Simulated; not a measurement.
Gas-phase electronic energies from the program, PBE0-D4/def2-TZVP geometries. CCSD(T)/CBS adds triple-zeta CCSD(T) − MP2 to the extrapolated MP2 energy (def2 sets, frozen cores). Functionals use def2-TZVPP. For Ge outer-core shells are correlated without core-valence functions, which leaves a few kJ/mol of doubt a bond. Scalar relativity is left out up to krypton. Each species was taken in one conformer, which may not be the lowest.

Consider the substitution at a C–C bond: `CC(=O)CC(=O)c1ccccc1` + `C[SiH2][NH][GeH3]` → `C[SiH2][N]([GeH3])c1ccccc1` + `CC(=O)CC=O`.

`CC(=O)CC(=O)c1ccccc1`:

```xyz
22

C     0.674   -1.023    3.239
C     0.790    0.149    2.313
O     0.264    1.211    2.528
C     1.618   -0.079    1.055
C     0.819   -0.879    0.037
O     0.895   -2.087    0.028
C    -0.059   -0.148   -0.912
C    -0.616   -0.864   -1.971
C    -1.448   -0.233   -2.876
C    -1.744    1.116   -2.721
C    -1.205    1.830   -1.662
C    -0.357    1.205   -0.762
H     0.467   -1.937    2.676
H     1.635   -1.175    3.740
H    -0.097   -0.840    3.986
H     2.493   -0.684    1.298
H     1.924    0.889    0.661
H    -0.378   -1.917   -2.064
H    -1.870   -0.790   -3.704
H    -2.399    1.611   -3.429
H    -1.446    2.879   -1.534
H     0.040    1.765    0.076
```

`C[SiH2][NH][GeH3]`:

Cartesian coordinates in Å:
```
C 0.659 2.040 0.809
Si 0.841 0.468 -0.180
N -0.259 -0.747 0.350
Ge -1.219 -1.913 -0.696
H 1.365 2.798 0.458
H -0.353 2.442 0.721
H 0.864 1.861 1.868
H 2.269 0.034 -0.089
H 0.530 0.700 -1.618
H -0.220 -1.010 1.324
H -1.534 -1.186 -2.010
H -2.509 -2.281 0.058
H -0.433 -3.207 -0.995
```

`C[SiH2][N]([GeH3])c1ccccc1`:

```xyz
23

C    -0.190   -2.849   -0.459
Si   -0.077   -1.936    1.162
N    -0.503   -0.256    0.991
Ge   -1.824    0.511    2.047
C     0.124    0.543    0.023
C     1.433    0.272   -0.387
C     2.052    1.048   -1.352
C     1.392    2.123   -1.927
C     0.097    2.407   -1.522
C    -0.532    1.627   -0.566
H     0.481   -2.419   -1.205
H     0.083   -3.898   -0.319
H    -1.208   -2.807   -0.853
H     1.291   -2.112    1.731
H    -1.047   -2.488    2.144
H    -1.993   -0.393    3.272
H    -3.159    0.610    1.283
H    -1.352    1.920    2.438
H     1.982   -0.542    0.075
H     3.068    0.813   -1.647
H     1.880    2.732   -2.678
H    -0.440    3.241   -1.960
H    -1.557    1.853   -0.292
```

`CC(=O)CC=O`:

```xyz
12

C     1.715    0.077    0.249
C     0.295    0.229    0.702
O    -0.043    0.139    1.855
C    -0.745    0.466   -0.382
C    -1.690   -0.711   -0.437
O    -1.942   -1.315   -1.440
H     2.043    0.991   -0.256
H     1.784   -0.730   -0.488
H     2.363   -0.133    1.098
H    -0.316    0.636   -1.369
H    -1.332    1.338   -0.072
H    -2.134   -0.988    0.540
```

| level | ΔE (kJ/mol) |
| --- | --- |
| PBE0-D4 | 51.1 |
| ωB97M-V | 53.9 |

(1) What does CCSD(T)/CBS give? (An estimate is asked.)

Largest T1 diagnostic among the species: 0.015.

## Answers

(1) The program gave: +52.8 kJ/mol. The listed levels differ from it by -1.7, 1.1 kJ/mol.

The D4 term adds −9.6 kJ/mol with B3LYP and −5.5 kJ/mol with PBE0; it sums over pairs of atoms, weighted by their polarisabilities, and B3LYP, whose exchange is more repulsive, gets the larger term. In def2-TZVPP, CCSD(T) changes the Hartree–Fock value by −14.4 kJ/mol (the triples alone add −1.1 kJ/mol) and MP2 changes it by −15.4 kJ/mol.

B3LYP here is the variant with VWN-RPA as its local correlation; programs differ in this.

CCSD(T)/CBS has its own doubt, a few kJ/mol and more with outer-core shells, so smaller differences from it don't rank the levels.

Wall-clock times of runs on species here (12 to 23 atoms): PBE0-D4/def2-TZVPP single point (4 runs), 1.9 to 4.8 s each on 4 to 6 threads, plus one NVIDIA H100 GPU for 2 of the runs; B97M-V/def2-TZVPP single point (3 runs), 4.2 to 11 s each on 4 to 6 threads, plus one NVIDIA H100 GPU for one of the runs; wB97M-V/def2-TZVPP single point (4 runs), 5.5 to 19 s each on 4 to 6 threads, plus one NVIDIA H100 GPU for 2 of the runs; PBE0-D4/def2-TZVP relaxation (4 runs), 25 to 45 s each on 4 to 6 threads, plus one NVIDIA H100 GPU for 2 of the runs; CCSD(T)/def2-TZVPP single point (4 runs), 67 s to 4.4 min each on 4 to 6 threads, plus one NVIDIA H100 GPU for 2 of the runs; PBE0-D4/def2-TZVP vibrational analysis (2 runs), 1.9 to 2.9 min each on 4 threads. They ran on various AMD EPYC, Arm Neoverse and Intel Xeon processors (where recorded). Some hosts and some GPUs were shared, and the program was a development build.
